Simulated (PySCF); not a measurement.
## Dipole moment and polarisability of `C/C=C(\C)[SiH2]OC=O`

Compound: C5H10O2Si.
Atom-mapped SMILES: `[CH3:1]/[CH:2]=[C:3](\[CH3:4])[SiH2:5][O:6][CH:7]=[O:8]` (hydrogens: H9, H10, H11 on C1; H12 on C2; H13, H14, H15 on C4; H16, H17 on Si5; H18 on C7)

Structure used (GFN2-xTB), in Å, numbered top down from 1:
```xyz
18
C5H10O2Si angstrom
C      2.4190    1.1234    0.0403
C      0.9534    0.8336    0.0035
C      0.4249   -0.3925    0.0069
C      1.3087   -1.6071    0.0538
Si    -1.4198   -0.7222   -0.0321
O     -2.0789    0.8212   -0.0343
C     -3.3689    1.0111   -0.0776
O     -4.1993    0.1540   -0.1254
H      2.6048    2.1785    0.2214
H      2.9088    0.5395    0.8188
H      2.8824    0.8507   -0.9091
H      0.2951    1.6892   -0.0362
H      2.0527   -1.5734   -0.7405
H      0.7265   -2.5169   -0.0544
H      1.8411   -1.6532    1.0035
H     -1.8501   -1.4054   -1.2504
H     -1.8971   -1.4139    1.1642
H     -3.6122    2.0897   -0.0641
```

Level: wB97X-D/def2-SVPD (PySCF), static field, nuclei fixed, core orbitals frozen in the response. The polarisability tensor in these axes (au):

```
x   111.57   6.17   0.92
y     6.17  96.00  -0.25
z     0.92  -0.25  68.16
```

Diagonalise the tensor; give its mean and Δα, where Δα² is half the sum of the squared differences of the eigenvalues.

Principal values 68.14, 93.86 and 113.74 au; mean 91.91 au = 13.62 Å³ = 15.15 × 10⁻⁴⁰ C²·m²/J; Δα = 39.60 au (43 % of the mean).

What is the dipole moment, and where does it point?

(3.20, 0.78, 0.11) D, 3.29 D in size, pointing from the negative to the positive side. Measured along this direction, the outermost atoms are O8 at the negative end and H9, H10 and H11 at the positive end.

What would n − 1 = 2πNα be for an ideal gas of these molecules at 273.15 K and 1 atm, electronic part alone?

N = p/kT = 2.6868 × 10¹⁹ cm⁻³, so n − 1 = 2π × N × 13.62 × 10⁻²⁴ cm³ = 2299 × 10⁻⁶ at long wavelengths.

Molar refractivity from α?

Lorentz–Lorenz: R = (4π/3)N_A α = 2.5225 cm³/(mol·Å³) × 13.62 Å³ = 34.4 cm³/mol, in the limit of long wavelengths.

Rayleigh depolarisation ratio (linearly polarised light, static tensor)?

ρ = 3Δα²/(45ᾱ² + 4Δα²) = 4703.3/(380142 + 6271.1) = 0.0122.

In TDDFT the mean static polarisability is Σ f/ω² over all singlet excitations (ω in hartree). How much of it do the 8 lowest give? Their energies (eV) and oscillator strengths: 5.92, 0.0013; 6.71, 0.4019; 6.98, 0.0004; 7.03, 0.0015; 7.09, 0.0087; 7.66, 0.0037; 8.12, 0.0010; 8.15, 0.0030.

They add up to 6.88 au, 7.5 % of the 91.91 au; the largest single term is 6.60 au, from the state at 6.71 eV. Terms in order: 0.03, 6.60, 0.01, 0.02, 0.13, 0.05, 0.01, 0.03 au. Higher excitations give the rest. The strengths listed sum to 0.422.

Find the Langevin capture rate constant for H3+ (3.023 u) meeting this molecule (130.045 u), k = 2.342 × 10⁻⁹ cm³/s × √(α in Å³ / reduced mass in u).

The reduced mass is 2.95 u, so k = 5.03 × 10⁻⁹ cm³/s. The formula leaves out the permanent dipole, which adds to the capture rate.

Isolated species at its GFN2-xTB geometry (one conformer only).

The run behind these numbers computed excited states as well. Time: 86 s (with the writing of density and orbital grids); peak memory 1.1 GiB. Hardware: one thread, Arm Neoverse V2 (aarch64), shared host with 192 logical CPUs at a one-minute load of 85.
